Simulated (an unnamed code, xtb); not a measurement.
CH3Cl2F2NW: which of two structures lies lower

We compare a, a singlet given by its coordinates, with b, a singlet given by its coordinates. Both are isolated molecules in the gas phase, relaxed with PBE0-D4/def2-SVP.

a (Å):

```yaml
atoms:
  - { symbol: C, position_ang: [0.4909, -1.7175, -0.0314] }
  - { symbol: Cl, position_ang: [-0.3785, 1.7725, 2.2161] }
  - { symbol: Cl, position_ang: [-2.5950, 1.1903, -0.1071] }
  - { symbol: F, position_ang: [1.3359, 2.2272, -0.0627] }
  - { symbol: F, position_ang: [-0.3688, 1.7796, -1.8494] }
  - { symbol: N, position_ang: [0.1449, -0.3485, -0.0438] }
  - { symbol: W, position_ang: [-0.2915, 1.2952, -0.0391] }
  - { symbol: H, position_ang: [1.2935, -1.9147, -0.7598] }
  - { symbol: H, position_ang: [0.8400, -2.0068, 0.9732] }
  - { symbol: H, position_ang: [-0.3882, -2.3286, -0.2931] }
```

Close contacts (Å): C1–N6 1.41, Cl2–W7 2.31, Cl3–W7 2.31, F4–W7 1.88, F5–W7 1.88, N6–W7 1.70, C1–H8 1.10, C1–H9 1.10, C1–H10 1.10.

b (Å):

```xyz
10

C     2.0794   -0.1078    0.0844
Cl   -1.8199    0.2359   -1.6944
Cl    1.7709   -0.7967   -4.1738
F    -0.2332   -2.0461   -2.5016
F     0.3622    1.4995   -3.1160
N     1.2791   -0.1767   -1.0769
W     0.3039   -0.2546   -2.4688
H     1.4375    0.0715    0.9627
H     2.8051    0.7170    0.0017
H     2.6213   -1.0557    0.2312
```

Close contacts (Å): C1–N6 1.41, Cl2–W7 2.31, Cl3–W7 2.31, F4–W7 1.87, F5–W7 1.87, N6–W7 1.70, C1–H8 1.10, C1–H9 1.10, C1–H10 1.10.

Q: Which of the two would you expect CCSD(T)/def2-SVP + ΔMP2/def2-TZVPP electronic energies to favour?

A: CCSD(T)/def2-SVP + ΔMP2/def2-TZVPP gives E(b) − E(a) = −0.029 eV, slightly favouring structure b, which is too small a margin to settle the true order.

Level by level:

```csv
level,geometry,E(b) − E(a) (eV),departure from the last row (eV),"job, with rough time for the two"
PBE0-D4/def2-SVP,PBE0-D4/def2-SVP,−0.030,−0.001,"optimisation, 87 s"
HF/def2-SVP,PBE0-D4/def2-SVP,−0.081,−0.052,part of the CCSD(T) run
MP2/def2-SVP,PBE0-D4/def2-SVP,−0.024,+0.005,part of the CCSD(T) run
CCSD(T)/def2-SVP,PBE0-D4/def2-SVP,−0.059,−0.030,single point
CCSD(T)/def2-SVP + ΔMP2/def2-TZVPP,PBE0-D4/def2-SVP,−0.029,,"single point, 65 s"
```

The largest departure from CCSD(T)/def2-SVP + ΔMP2/def2-TZVPP is that of HF/def2-SVP, 0.052 eV. A small imaginary or near-zero mode remains, so no thermal terms are given. Levels run at GFN2-xTB geometries aren't shown. The last row adds to CCSD(T) the change of the MP2 difference between the two basis sets, here +0.030 eV.

The correlated steps freeze 14 core orbitals. Atoms past krypton carry core potentials in the def2 sets and no spin–orbit term is included. Programs: unnamed code, xtb 6.7.1; the last row on 2 threads of Intel(R) Xeon(R) 6975P-C (Granite Rapids) on a shared host.

Wall time of the runs with 10 atoms in the input: unnamed code (8 runs), 2 to 68 s each. They ran on 2 threads of Intel Xeon 6975P-C (Granite Rapids). Each time covers all that its run computed. The machines were shared with other jobs. The unnamed code was a development build.
